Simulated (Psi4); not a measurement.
Input for Psi4:
```
memory 2 GB

molecule mol {
0 2
  H     0.000000    0.000000    0.000000
}

set basis aug-cc-pvdz
set reference uhf

energy('scs-mp2')
print_variables()
```

Question: What total energy does SCS-MP2/aug-cc-pVDZ give?

Answer: -0.4993 Eh

Question: Predict the number of basis functions from SCS-MP2/aug-cc-pVDZ.

Answer: 9

The hydrogen atom has one electron and so no correlation energy: the SCS-MP2 total energy is the Hartree-Fock energy of the 1s ground state in this basis.
